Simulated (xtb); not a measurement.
F3La, triplet, from a rough starting geometry (GFN-xTB shapes and energies of metal compounds can be far from the true ones) (the triplet is an excited state: the ground state of LaF3 is a closed-shell singlet).

The xtb input:
```
$ xtb mol.xyz --gfn 2 --uhf 2 --opt vtight --json

# file mol.xyz
4

La     0.01135112    -0.01061311    -0.01097022
F     -1.73093807    -1.09800385     0.06223572
F      0.04322404     1.83360664    -0.75307908
F      1.58985199    -0.74596488     0.68887910
```

Estimate the dipole moment that xtb 6.7.1 with GFN2-xTB returns for this input.

0.01 D, which is zero but for the residue of the optimisation: the molecule ends planar with three equal La–F bonds.

Give the total energy at the end of the optimisation at the level GFN2-xTB.

-15.4662 Eh
